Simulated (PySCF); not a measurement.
All of these have the formula C3H7FOSi. Method used: TDDFT PBE0/def2-SVPD, vertical, gas phase, core orbitals frozen in the response (PySCF). Geometries: GFN2-xTB; one conformer of each isolated species. Triplets are in the Tamm–Dancoff approximation.

A. `CO[C@@]1(F)C[SiH2]1`
B. `O=C([SiH3])CCF`
C. `C=C(CF)O[SiH3]`

Lowest singlet levels (six at most, fewer where fewer were computed) with oscillator strengths:

1. 217 nm (f 0.000); 194 nm (f 0.014); 181 nm (f 0.396); 179 nm (f 0.004); 172 nm (f 0.002); 168 nm (f 0.038); T1 4.29 eV
2. 365 nm (f 0.001); 198 nm (f 0.002); 185 nm (f 0.132); 178 nm (f 0.004); 175 nm (f 0.018); 171 nm (f 0.003); T1 2.71 eV
3. 211 nm (f 0.111); 193 nm (f 0.007); 188 nm (f 0.005); 184 nm (f 0.051); 180 nm (f 0.069); 174 nm (f 0.031); T1 4.65 eV

Question: Match each spectrum to its molecule.

Answer: 1 = C, 2 = B, 3 = A.
- A: S1 at 5.87 eV, HOMO→LUMO (90%); Löwdin shares by element: HOMO carbon 42% or more, silicon 23%, fluorine 11% (atoms not listed hold the other 23%); LUMO silicon 43%, hydrogen 22% or more, carbon 13% or more (atoms not listed hold the other 21%); HOMO -7.00 and LUMO -0.16 eV.
- B: S1 at 3.40 eV, HOMO→LUMO (98%); S1 has the pattern of n→π* at C=O; HOMO -6.98 and LUMO -1.44 eV.
- C: S1 at 5.72 eV, HOMO→LUMO (99%); Löwdin shares by element: HOMO carbon 63% or more, oxygen 18% (atoms not listed hold the other 18%); LUMO silicon 41%, hydrogen 35% or more (atoms not listed hold the other 24%); HOMO -6.95 and LUMO -0.10 eV; point group Cs, 1 of its 6 listed states under f = 0.0005.

Cost: 3 timed runs behind this (TDDFT PBE0/def2-SVPD; inputs of 13 atoms) took 16 to 69 s of wall time each, on one thread of various Intel Xeon processors. The hosts were shared, so the times are rough.
